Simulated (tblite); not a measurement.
Compound: C7H11NOSi.
Geometry (GFN2-xTB, Å), atoms numbered from 1 in this order:
```xyz
21
C7H11NOSi angstrom
C     -2.6991   -1.2089   -0.2819
C     -2.4581    0.0452    0.0764
C     -3.5681    1.0062    0.3702
Si    -0.7337    0.7669    0.2422
O      0.2312   -0.5236    0.0021
C      1.5734   -0.6575    0.0001
C      2.0022   -2.0034   -0.1769
N      2.3287   -3.0928   -0.3198
C      2.4556    0.3373    0.1450
C      3.9344    0.1679    0.1364
H     -3.7034   -1.5958   -0.3768
H     -1.9014   -1.9004   -0.4940
H     -4.5432    0.5371    0.2583
H     -3.4749    1.3853    1.3865
H     -3.5099    1.8612   -0.3014
H     -0.4898    1.3361    1.5732
H     -0.4677    1.8013   -0.7662
H      2.0734    1.3398    0.2757
H      4.3598    0.5600    1.0600
H      4.2121   -0.8779    0.0337
H      4.3695    0.7327   -0.6886
```

Computed values, GFN2-xTB/tblite, gas phase, harmonic and unscaled. The method is semi-empirical: single wavenumbers can be off by several per cent or more. Modes of hydrogen on silicon can be 10 to 20 % off. One conformer, not necessarily the lowest.

Harmonic wavenumbers (cm⁻¹): 29.2, 43.9, 61.9, 68.5, 133.0, 136.2, 139.2, 157.9, 229.1, 253.4, 295.1, 299.1, 330.2, 391.1, 479.4, 539.1, 563.9, 602.3, 618.7, 659.9, 689.3, 727.8, 771.1, 812.7, 825.1, 916.0, 919.0, 966.9, 1000.0, 1016.5, 1028.3, 1042.5, 1145.6, 1227.9, 1234.9, 1298.7, 1401.0, 1401.6, 1419.8, 1465.8, 1473.5, 1484.3, 1493.4, 1670.4, 1686.4, 2196.2, 2235.1, 2371.1, 2993.4, 3005.9, 3011.8, 3021.0, 3027.5, 3051.0, 3065.9, 3083.2, 3119.0.

A = 2337, B = 558.3, C = 456.1 MHz; mass 153.061 u (most abundant isotopes); point group C1, symmetry number 1.

Problem. Zero-point energy?

Solution. ½Σν̃ = 34665 cm⁻¹ = 414.69 kJ/mol.

Problem. What is S at 298.15 K and 1 bar for an ideal gas of classical rigid rotors and harmonic oscillators?

Solution. Translation 171.60, rotation 128.32, vibration 186.68: S = 486.6 J/(mol K).

Problem. And Cp and H(298.15 K) − H(0)?

Solution. Cp = 200.21 J/(mol K), of which vibrations give 166.95 (their classical limit is 57 R = 473.9); H(298.15 K) − H(0) = 37.25 kJ/mol without the zero-point energy, 27.34 from vibrations.

Problem. Which modes carry the vibrational entropy at 298.15 K?

Solution. 29.2 cm⁻¹: 24.61; 43.9 cm⁻¹: 21.23; 61.9 cm⁻¹: 18.39; 68.5 cm⁻¹: 17.56; 133.0 cm⁻¹: 12.14; 136.2 cm⁻¹: 11.95 J/(mol K); the other 51 give 80.79 together.

Problem. Blend soft modes into free rotors: weight 1/[1 + (100 cm⁻¹/ν̃)⁴] for the oscillator and the rest for a rotor with moment μB/(μ + B), μ = h/(8π²ν), B = 10⁻⁴⁴ kg m². What vibrational entropy results?

Solution. 165.47 J/(mol K) in place of 186.68, which changes −T·S at 298.15 K by +6.32 kJ/mol.

Problem. What must be added to the electronic energy to get the Gibbs energy at 298.15 K and 1 bar?

Solution. ZPE + [H(298.15 K) − H(0)] − T·S = 414.69 + 37.25 − 145.08 = 306.86 kJ/mol.

Problem. How do the functions run with temperature in this model?

Solution. 
| T (K) | S (J/(mol K)) | Cp (J/(mol K)) | H − H(0) (kJ/mol) | G − H(0) (kJ/mol) | ln q(vib) |
| --- | --- | --- | --- | --- | --- |
| 50 | 269.0 | 71.8 | 2.54 | -10.91 | 1.31 |
| 100 | 329.1 | 103.5 | 6.97 | -25.94 | 3.50 |
| 373.15 | 535.1 | 232.9 | 53.52 | -146.17 | 14.14 |
| 500 | 610.1 | 279.8 | 86.15 | -218.89 | 18.51 |
| 750 | 737.0 | 345.9 | 164.97 | -387.78 | 26.42 |
| 1000 | 842.9 | 389.6 | 257.25 | -585.64 | 33.52 |

q(vib) and H(0) count from the zero-point level.

Hindered rotation and anharmonicity are outside this model. Other conformers, if any are populated, would add a mixing term that is left out. The structure is chiral; the term R ln 2 for an equal mix with its mirror image is left out.

Run time: the GFN2-xTB harmonic vibrations run behind this (21 atoms in its input) took 1.8 s of wall time on one thread of Arm Neoverse N1. The host was shared with other jobs, which can slow a run.
